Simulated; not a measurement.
Consider the redistribution: `NB(N)Br` + `C[O][In]([NH2])[F]` → `COB(N)N` + `[NH2][In]([F])[Br]`.

Calculated with an electronic-structure code (gas phase, PBE0-D4/def2-TZVP geometries, no zero-point term in ΔE). CCSD(T)/CBS adds triple-zeta CCSD(T) − MP2 to the extrapolated MP2 energy (def2 sets, frozen cores). DFT in def2-TZVPP. Elements past krypton have def2 core potentials. For Br, In outer-core shells are correlated without core-valence functions, which leaves a few kJ/mol of doubt a bond. Scalar relativity is left out up to krypton. One conformer a species, not always the lowest.

CCSD(T)/CBS gives -31.5 kcal/mol.

**Question.** Another level gave -33.3 kcal/mol. Which?
A. r2SCANh-D4/def2-TZVPP
B. BHLYP-D4/def2-TZVPP
C. revPBE-D4/def2-TZVPP
D. LDA (SPW92)/def2-TZVPP

**Answer.** A. r2SCANh-D4 -33.3, LDA (SPW92) -32.3, revPBE-D4 -29.4, BHLYP-D4 -36.1 kcal/mol.

Largest T1 diagnostic among the species: 0.016.

Leaving LDA and LC-ωPBE aside and taking each functional with its dispersion term where it has one, the values spread over 6.7 kcal/mol, from BHLYP-D4 to revPBE-D4. LDA lies −2.1 kcal/mol from PBE without D4. From PBE to PBE0 (25 % exact exchange), in def2-TZVPP and without D4, ΔE moves by −2.9 kcal/mol. At CCSD(T), def2-SVP lies −2.8 kcal/mol from the extrapolated value and def2-TZVPP −0.2 kcal/mol.

CCSD(T)/CBS has its own doubt, a few kJ/mol and more with outer-core shells, so smaller differences from it don't rank the levels.

Wall times of runs on species here (6 to 12 atoms): revPBE-D4/def2-TZVPP single point (4 runs), 1.5 to 2.5 s each on 2 to 4 threads; PBE0-D4/def2-TZVP vibrational analysis (4 runs), 82 s to 3.2 min each on 2 to 4 threads, plus one NVIDIA H100 GPU for one of the runs. They ran on various AMD EPYC and Arm Neoverse processors (where recorded). Some hosts and some GPUs were shared, and the program was a development build.
